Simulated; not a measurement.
Neutral radon, configuration [Rn].

Method: scalar-relativistic Kohn-Sham, LDA (Slater exchange, Perdew-Wang correlation), spin-unpolarised, spherical densities, finite nucleus; Fermi nuclear charge, rms radius 5.6915 fm; computed with a radial shooting solver on a logarithmic mesh with Libxc functionals.

Energy parts (hartree):
total: -23535.1880
kinetic: 26959.9163
electron-nucleus: -59038.6019
Hartree: 8950.8124
exchange-correlation: -407.3147

Orbitals (lengths in bohr, moments of r in powers of bohr; <r^-3> diverges for s and p1/2; r(90%) holds 90 % of the orbital's charge):
1s: occ. 2; eigenvalue (hartree) -3618.954; <1/r> 109.1; <r> 0.01505; r(90%) 0.0277
2s: occ. 2; eigenvalue (hartree) -659.1275; <1/r> 25.68; <r> 0.06330; r(90%) 0.0986
2p: occ. 6; eigenvalue (hartree) -559.4090; <r^-3> 35820; <1/r> 22.17; <r> 0.05801; r(90%) 0.0948
3s: occ. 2; eigenvalue (hartree) -161.6462; <1/r> 9.507; <r> 0.1633; r(90%) 0.240
3p: occ. 6; eigenvalue (hartree) -133.4362; <r^-3> 8460; <1/r> 8.502; <r> 0.1660; r(90%) 0.248
3d: occ. 10; eigenvalue (hartree) -106.2909; <r^-3> 994.8; <1/r> 7.948; <r> 0.1506; r(90%) 0.233
4s: occ. 2; eigenvalue (hartree) -38.50299; <1/r> 4.122; <r> 0.3570; r(90%) 0.511
4p: occ. 6; eigenvalue (hartree) -29.25977; <r^-3> 2141; <1/r> 3.678; <r> 0.3819; r(90%) 0.552
4d: occ. 10; eigenvalue (hartree) -19.08010; <r^-3> 225.6; <1/r> 3.317; <r> 0.3990; r(90%) 0.592
4f: occ. 14; eigenvalue (hartree) -7.97674; <r^-3> 48.01; <1/r> 2.951; <r> 0.4072; r(90%) 0.639
5s: occ. 2; eigenvalue (hartree) -7.40956; <1/r> 1.795; <r> 0.7684; r(90%) 1.09
5p: occ. 6; eigenvalue (hartree) -4.69928; <r^-3> 449.5; <1/r> 1.546; <r> 0.8704; r(90%) 1.25
5d: occ. 10; eigenvalue (hartree) -1.70539; <r^-3> 34.65; <1/r> 1.221; <r> 1.077; r(90%) 1.59
6s: occ. 2; eigenvalue (hartree) -0.81358; <1/r> 0.6980; <r> 1.859; r(90%) 2.69
6p: occ. 6; eigenvalue (hartree) -0.29007; <r^-3> 47.97; <1/r> 0.5173; <r> 2.476; r(90%) 3.70

The highest occupied level is 6p at -7.893 eV. Summed over all electrons, <r^2> = 76.13 bohr^2, which gives a Langevin (diamagnetic) susceptibility term of -60.3 x 10^-6 cm^3/mol. The density falls to 0.001 e/bohr^3 at r = 4.57 bohr.

Cost: the calculation behind this took 1.6 s of wall time on one thread (processor not recorded).
